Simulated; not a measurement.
`N[B]([GeH3])CF` → `NBCF` + `[GeH2]`  (germylene loss)

Calculated with an electronic-structure code (gas phase, PBE0-D4/def2-TZVP geometries, no zero-point term in ΔE). CCSD(T)/CBS is the MP2 limit (def2-TZVPP, def2-QZVPP) plus CCSD(T) − MP2 in def2-TZVPP, frozen cores. Functionals use def2-TZVPP. For Ge outer-core shells are correlated without core-valence functions, which leaves a few kJ/mol of doubt a bond. Scalar relativity is left out up to krypton. Each species was taken in one conformer, which may not be the lowest.

```
             level  ΔE (kJ/mol)
            PBE-D4        155.6
         r2SCAN-D4        166.6
              PBE0        155.0
    MP2/def2-TZVPP        170.9
   CCSD/def2-TZVPP        151.6
    MP2/def2-QZVPP        168.3
SCS-MP2/def2-QZVPP        152.3
     MP2/CBS(def2)        167.6
```

(1) What does CCSD(T)/CBS give? (Estimate.)

Largest T1 diagnostic among the species: 0.012.

Results:

(1) The calculation gave: +154.5 kJ/mol. The listed levels differ from it by 1.1, 12.1, 0.5, 16.4, -2.9, 13.8, -2.2, 13.1 kJ/mol.

In def2-TZVPP, CCSD(T) changes the Hartree–Fock value by +43.9 kJ/mol (the triples alone add +6.2 kJ/mol) and MP2 changes it by +56.9 kJ/mol. From PBE to PBE0 (25 % exact exchange), in def2-TZVPP and without D4, ΔE moves by +8.0 kJ/mol. The D4 term adds +13.7 kJ/mol with B3LYP and +7.6 kJ/mol with PBE0; it sums over pairs of atoms, weighted by their polarisabilities, and B3LYP, whose exchange is more repulsive, gets the larger term.

B3LYP here is the variant with VWN-RPA as its local correlation; programs differ in this.

CCSD(T)/CBS has its own doubt, a few kJ/mol and more with outer-core shells, so smaller differences from it don't rank the levels.

Wall times of runs on species here (3 to 12 atoms): PBE-D4/def2-TZVPP single point (3 runs), 0.6 to 3.2 s each; r2SCAN-D4/def2-TZVPP single point (3 runs), 1.2 to 6.5 s each; MP2/def2-QZVPP single point (2 runs), 19 to 39 s each; CCSD(T)/def2-TZVPP single point (3 runs), 1.2 s to 7.4 min each. They ran on 2 to 4 threads of Arm Neoverse V1 (where recorded). Some hosts were shared with other jobs. The program was a development build.
